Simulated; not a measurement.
Results of a calculation; reference values are marked as such.
All-electron atom: Bh XXXV in [Kr] 4d10 4f14 5s2 5p(1/2: 2, 3/2: 3) 5d(3/2: 4, 5/2: 2) (not the ground configuration). Level of theory: Dirac Kohn-Sham, relativistic LDA (MacDonald-Vosko exchange, VWN5 correlation), spin-unpolarised, spherical densities, finite nucleus; Fermi nuclear charge, rms radius 5.97 fm (estimated from 0.836 A^(1/3) + 0.57 fm) (a radial shooting solver on a logarithmic mesh with Libxc functionals).

X-ray form factor f0, the Fourier transform of the density (f0(0) = 73):

| sin(theta)/lambda (1/angstrom) | f0 (electrons) |
|---|---|
| 0.05 | 72.867 |
| 0.1 | 72.472 |
| 0.15 | 71.821 |
| 0.2 | 70.930 |
| 0.25 | 69.814 |
| 0.3 | 68.497 |
| 0.4 | 65.359 |
| 0.5 | 61.731 |
| 0.6 | 57.838 |
| 0.8 | 50.025 |
| 1 | 43.027 |
| 1.25 | 35.966 |
| 1.5 | 30.529 |
| 2 | 22.689 |

Time and hardware: the run behind this took 0.15 s of wall time on one thread (processor not recorded).
